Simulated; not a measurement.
Reaction (cleavage of the B–Si bond): `OB(S)[SiH2]Cl` + CH₃OH → `COB(O)S` + `[SiH3]Cl`

Gas-phase electronic energies from the program, PBE0-D4/def2-TZVP geometries. CCSD(T)/CBS adds triple-zeta CCSD(T) − MP2 to the extrapolated MP2 energy (def2 sets, frozen cores). This one scheme is used for every species. Functionals use def2-TZVPP. B3LYP here is the variant with VWN-RPA as its local correlation; programs differ in this. One conformer a species, not always the lowest.

```tsv
species	B3LYP energy (Eh)
`OB(S)[SiH2]Cl`	-1250.62473
CH₃OH	-115.77851
`COB(O)S`	-614.86184
`[SiH3]Cl`	-751.59815
```

Work out ΔE.

ΔE = (-614.86184) + (-751.59815) − (-1250.62473) − (-115.77851) = -0.05675 Eh = -149.0 kJ/mol. CCSD(T)/CBS gives -146.0 kJ/mol.

Largest T1 diagnostic among the species: 0.013.

In def2-TZVPP, CCSD(T) changes the Hartree–Fock value by +22.7 kJ/mol (the triples alone add +3.2 kJ/mol) and MP2 changes it by +19.1 kJ/mol. From PBE to PBE0 (25 % exact exchange), in def2-TZVPP and without D4, ΔE moves by −8.2 kJ/mol.

Wall-clock times of runs on species here: PBE0-D4/def2-TZVP vibrational analysis (2 runs), 13 to 29 s each. They ran on 2 threads (processor not recorded). Development build of the program.
